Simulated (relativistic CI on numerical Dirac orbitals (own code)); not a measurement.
Radial Dirac CI calculation of Os⁺.

Command:

```sh
python run_levels.py task.json out
```

Input:

```
atom Os  Z=76  charge=1  electrons=75
nucleus A=192  rms_radius_fm=5.4126
hamiltonian dirac-coulomb  breit=on  qed=off  c_scale=1
orbitals kli  potential=per-configuration
slater_scale 1
correlation none
mixing on
grid step=0.0125 r_max=129.7
scf mixing=0.4 start=green max_iterations=150 tolerance=2e-08 node_fill=0.05
configurations
  [Xe] 4f14 5d6 6s
end
```

Output:

```
SCF 1: [Xe] 4f14 5d6 6s
 iter      energy (Ha)   residual   last orbital (Ha)
    1    -17240.940536   3.11e+00     -1.06017
    2    -17269.360477   6.42e-01     -0.64010
    3    -17270.467261   2.72e-01     -0.57176
    4    -17270.559880   2.33e-01     -0.58920
    5    -17270.713638   1.03e-01     -0.60607
    6    -17270.714793   1.33e-02     -0.59450
    7    -17270.715610   1.24e-02     -0.58843
    8    -17270.715433   9.98e-03     -0.58580
    9    -17270.714914   6.08e-03     -0.58126
   10    -17270.714992   4.99e-03     -0.57925
   11    -17270.714987   4.05e-03     -0.57759
   12    -17270.714977   7.55e-06     -0.57047
   13    -17270.714976   4.24e-06     -0.57047
   14    -17270.714976   5.46e-07     -0.57047
   15    -17270.714976   7.39e-08     -0.57047
   16    -17270.714976   1.09e-08     -0.57047
orbital energies (Ha): 4f5/2 -2.3889  4f7/2 -2.2863  5s -3.7259  5p1/2 -2.5664  5p3/2 -2.1236  5d3/2 -0.6325  5d5/2 -0.5933  6s -0.5705
configuration averages (Ha): Dirac-Coulomb, Breit, QED
  5d6 6s                      -17270.714976   18.874453    0.000000
levels: no., configuration, term, J, E (cm-1), weight
   1 5d6 6s                 6D   9/2              0.0  0.94
   2 5d6 6s                 6D   7/2           3079.1  0.96
   3 5d6 6s                 6D   5/2           4513.5  0.92
   4 5d6 6s                 6D   3/2           5679.8  0.92
   5 5d6 6s                 6D   1/2           6360.8  0.93
   6 5d6 6s                 4D   7/2          19892.2  0.27
   7 5d6 6s                 4H   9/2          20009.7  0.31
   8 5d6 6s                 4P   5/2          20182.9  0.74
   9 5d6 6s                 4H   11/2         21317.0  0.68
  10 5d6 6s                 4H   13/2         21351.3  0.94
  11 5d6 6s                 4D   7/2          22996.9  0.51
  12 5d6 6s                 4F   5/2          24194.9  0.59
  13 5d6 6s                 4F   3/2          24285.0  0.45
  14 5d6 6s                 4H   9/2          24787.4  0.53
lowest total energy -17252.004695 Ha
end: converged
```

Against the reference input this run has: QED terms off. The reference run ends at -17239.142861 Ha with Breit and QED terms.

With so few configurations and no correlation, terms lie too far apart (by 10 to 50 % or more near neutrality), their order can be wrong, and levels of other configurations are missing. Terms and fine structure of an open d or f shell near neutrality can be off by tens of per cent either way.

Run time about 0.12 s of CPU on one thread of Neoverse-V2 (shared host).
